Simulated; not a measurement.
Results of a calculation; reference values are marked as such.
Ionisation ladder of lanthanum, from La to La21+. Each ion is in the ground configuration listed by NIST, and IE = E(next ion) - E(this ion). Level of theory: non-relativistic Kohn-Sham, PBE, spin-polarised, spherical densities, point nucleus; open shells are filled with parallel spins first (spin-orbit coupling, left out, can overturn this in heavy ions); relativity is left out, which matters for an element this heavy (a radial shooting solver on a logarithmic mesh with Libxc functionals).

| species | configuration | E (hartree) | IE, Delta-SCF (eV) | IE, NIST (eV) | kind | error (eV) |
|---|---|---|---|---|---|---|
| La | [Xe] 5d1 6s2 | -8223.3199 | 4.445 | 5.577 | exp. | -1.132 |
| La+ | [Xe] 5d2 | -8223.1565 | 11.597 | 11.185 | exp. | +0.412 |
| La2+ | [Xe] 5d1 | -8222.7303 | 19.695 | 19.177 | exp. | +0.518 |
| La3+ | [Xe] | -8222.0066 | 50.253 | 50.0 | semi-emp. | +0.303 |
| La4+ | [Kr] 4d10 5s2 5p5 | -8220.1598 | 62.071 | 62 | semi-emp. | +0.471 |
| La5+ | [Kr] 4d10 5s2 5p4 | -8217.8787 | 74.140 | 74 | theory | +0.140 |
| La6+ | [Kr] 4d10 5s2 5p3 | -8215.1541 | 90.349 | 88 | theory | +2.349 |
| La7+ | [Kr] 4d10 5s2 5p2 | -8211.8338 | 103.63 | 105 | theory | -1.4 |
| La8+ | [Kr] 4d10 5s2 5p1 | -8208.0256 | 117.02 | 119 | theory | -2.0 |
| La9+ | [Kr] 4d10 5s2 | -8203.7251 | 147.78 | 151 | semi-emp. | -3.6 |
| La10+ | [Kr] 4d10 5s1 | -8198.2943 | 164.20 | 168.8 | semi-emp. | -4.6 |
| La11+ | [Kr] 4d10 | -8192.2600 | 279.09 | 275 | theory | +4.1 |
| La12+ | [Kr] 4d9 | -8182.0037 | 307.63 | 303 | theory | +4.6 |
| La13+ | [Kr] 4d8 | -8170.6983 | 336.78 | 332 | theory | +4.8 |
| La14+ | [Kr] 4d7 | -8158.3218 | 366.49 | 364 | theory | +2.5 |
| La15+ | [Kr] 4d6 | -8144.8537 | 396.68 | 393 | theory | +3.7 |
| La16+ | [Kr] 4d5 | -8130.2760 | 435.98 | 431 | theory | +5.0 |
| La17+ | [Kr] 4d4 | -8114.2541 | 468.16 | 464 | theory | +4.2 |
| La18+ | [Kr] 4d3 | -8097.0494 | 500.88 | 498 | theory | +2.9 |
| La19+ | [Kr] 4d2 | -8078.6425 | 534.08 | 533 | theory | +1.1 |
| La20+ | [Kr] 4d1 | -8059.0153 | 567.72 | 566 | theory | +1.7 |
| La21+ | [Kr] | -8038.1521 | 695.03 | 696 | theory | -1.0 |

Reference values: NIST Atomic Spectra Database (exp. = measured, semi-emp. = semi-empirical, theory = theoretical value adopted there). Errors are taken from the NIST values before rounding. The ionisation energy per charge of the ion left behind rises most, in proportion, at La3+ ([Xe]), from 6.565 to 12.563 eV. Against the entries that are not theoretical the mean signed error is -2.5 % and the largest -20.3 %. Relativity is left out here, which matters for elements this heavy. Open shells are spherical and high-spin; term and fine-structure splittings are not resolved.

Timing: 23 timed runs behind this took 0.14 to 0.24 s of wall time each (median 0.19 s), on one thread (processor not recorded).
